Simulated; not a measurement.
Input (wB97X/def2-TZVPD):

Input:
```yaml
crystal:
  periodic: [false, false, false]
  atoms:
    - {symbol: B, position_ang: [0.61577597, 0.42487701, 0.03058209]}
    - {symbol: N, position_ang: [-0.49557235, -0.32902578, -0.02413851]}
    - {symbol: H, position_ang: [1.77140185, 0.01022503, 0.04350638]}
    - {symbol: H, position_ang: [-1.38127524, 0.16857038, -0.02744730]}
basis:
  gaussian:
    orbitals: def2-TZVPD
hamiltonian:
  xc: {name: wB97X}
```

Output:

```
WARN dft: RAYON_NUM_THREADS=1 ignored (pool sized by the plan → 1); use --threads N
Functional definition: wB97X
integrals: 0.02 GiB planned
446 factors; their error is unknown
integrals: 0.05 GiB planned
172 factors; integrals over basis functions are off by at most 1.9e-5 eV
mean field: 0.24 GiB planned
mean field evaluation 1: about -2191.2013 eV, gradient 5.5e1 eV
mean field evaluation 2: about -2181.2763 eV, gradient 8.4e1 eV
mean field evaluation 4: about -2197.4884 eV, gradient 1.5e0 eV
mean field evaluation 8: about -2197.4903 eV, gradient 4.2e-2 eV
mean field evaluation 16: about -2197.4903 eV, gradient 1.2e-5 eV
mean field -2197.49033822 eV, -80.7562804172 hartree, gradient 2.0e-5 eV, S^2 0.000000; 0 other end points of the search recorded, 0 dependent functions left out
reference -2197.49030811 eV, -80.7562793105 hartree; 7, 7 occupied and 85, 85 virtual orbitals, 446 factors
Total energy: -2197.49030811 eV, -80.7562793105 hartree
```
